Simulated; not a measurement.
Reactions of FH5O3Si2 (`O[SiH](O)[SiH](O)F`).

Program: an electronic-structure code. Geometries: PBE0-D4/def2-TZVP. ΔE: electronic, gas phase. CCSD(T)/CBS is the MP2 limit (def2-TZVPP, def2-QZVPP) plus CCSD(T) − MP2 in def2-TZVPP, frozen cores. This one scheme is used for every species, atoms too. Functionals use def2-TZVPP. Open shells (•) are unrestricted, without spin–orbit coupling. Spin–orbit coupling would lower the free atoms: a little for F. Elements past krypton have def2 core potentials. For Ge, Sn outer-core shells are correlated without core-valence functions, so the limit isn't a true one: a few kJ/mol of doubt a bond, and 10 to 20 or more in all where bonds break to atoms. Scalar relativity is left out up to krypton. One conformer a species, not always the lowest.

```json
{"reaction": "`O[SiH](O)[SiH](O)F` + `CN[SiH3]` → `CN([SiH3])[SiH](O)O` + `O[SiH2]F`", "ωB97X-V (kJ/mol)": "-94", "r2SCAN-D4 (kJ/mol)": "-95", "ωB97M-V (kJ/mol)": "-103", "CCSD(T)/CBS(def2) (kJ/mol)": "-103"}
{"reaction": "`O[SiH](O)[SiH](O)F` + H–F → `O[Si@H](F)[Si@@H](O)F` + H₂O", "ωB97X-V (kJ/mol)": "-39", "r2SCAN-D4 (kJ/mol)": "-39", "ωB97M-V (kJ/mol)": "-38", "CCSD(T)/CBS(def2) (kJ/mol)": "-37"}
{"reaction": "`O[SiH](O)[SiH](O)F` → `O[SiH](O)F` + `O[SiH]`", "ωB97X-V (kJ/mol)": "165", "r2SCAN-D4 (kJ/mol)": "171", "ωB97M-V (kJ/mol)": "144", "CCSD(T)/CBS(def2) (kJ/mol)": "152"}
{"reaction": "`O[SiH](O)[SiH](O)F` + `C=C[SiH](F)F` → `C=C[SiH](O)[SiH](O)O` + `F[SiH](F)F`", "ωB97X-V (kJ/mol)": "-1", "r2SCAN-D4 (kJ/mol)": "-2", "ωB97M-V (kJ/mol)": "-2", "CCSD(T)/CBS(def2) (kJ/mol)": "-5"}
{"reaction": "`O[SiH](O)[SiH](O)F` + `O[SiH](O)O` → `O[SiH](F)[Si](O)(O)O` + `O[SiH2]O`", "ωB97X-V (kJ/mol)": "-1", "r2SCAN-D4 (kJ/mol)": "0", "ωB97M-V (kJ/mol)": "0", "CCSD(T)/CBS(def2) (kJ/mol)": "-1"}
{"reaction": "`O[SiH](O)[SiH](O)F` + `CC(N)F` → `N[C@@H](F)[Si@@H](O)F` + `C[SiH](O)O`", "ωB97X-V (kJ/mol)": "-32", "r2SCAN-D4 (kJ/mol)": "-35", "ωB97M-V (kJ/mol)": "-41", "CCSD(T)/CBS(def2) (kJ/mol)": "-35"}
{"reaction": "`O[SiH](O)[SiH](O)F` + ethylene → `C=C[Si@@H](O)[Si@@H](O)F` + H₂O", "ωB97X-V (kJ/mol)": "105", "r2SCAN-D4 (kJ/mol)": "104", "ωB97M-V (kJ/mol)": "105", "CCSD(T)/CBS(def2) (kJ/mol)": "101"}
{"reaction": "`O[SiH](O)[SiH](O)F` → F• + `O[SiH][SiH](O)O`•", "ωB97X-V (kJ/mol)": "653", "r2SCAN-D4 (kJ/mol)": "637", "ωB97M-V (kJ/mol)": "656", "CCSD(T)/CBS(def2) (kJ/mol)": "663"}
{"reaction": "`O[SiH](O)[SiH](O)F` + `C[NH][GeH3]` → `C[N]([GeH3])[SiH](O)F` + `O[SiH2]O`", "ωB97X-V (kJ/mol)": "-105", "r2SCAN-D4 (kJ/mol)": "-104", "ωB97M-V (kJ/mol)": "-113", "CCSD(T)/CBS(def2) (kJ/mol)": "-113"}
{"reaction": "`O[SiH](O)[SiH](O)F` + `C=[CH][Sn]([F])([F])[F]` → `C=C[Si@@H](O)[Si@@H](O)F` + `[OH][Sn]([F])([F])[F]`", "ωB97X-V (kJ/mol)": "94", "r2SCAN-D4 (kJ/mol)": "92", "ωB97M-V (kJ/mol)": "98", "CCSD(T)/CBS(def2) (kJ/mol)": "95"}
```

Largest T1 diagnostic: 0.016, for `O[SiH]`.

Wall times of runs on species here (2 to 15 atoms): PBE0-D4/def2-TZVPP single point (25 runs), 0.15 to 12 s each on 2 to 4 threads, plus one NVIDIA H100 GPU for 5 of the runs; r2SCAN-D4/def2-TZVPP single point (25 runs), 0.45 to 14 s each on 2 to 4 threads, plus one NVIDIA H100 GPU for 5 of the runs; wB97X-V/def2-TZVPP single point (25 runs), 0.4 to 22 s each on 2 to 4 threads, plus one NVIDIA H100 GPU for 5 of the runs; wB97M-V/def2-TZVPP single point (25 runs), 0.55 to 29 s each on 2 to 4 threads, plus one NVIDIA H100 GPU for 5 of the runs; CCSD(T)/def2-TZVPP single point (25 runs), 0.25 s to 6.7 min each on 2 to 4 threads, plus one NVIDIA H100 GPU for 7 of the runs; PBE0-D4/def2-TZVP vibrational analysis (17 runs), 0.8 s to 3.5 min each on 2 to 4 threads. They ran on various AMD EPYC and Arm Neoverse processors (where recorded). Some hosts and some GPUs were shared with other jobs. The program was a development build.
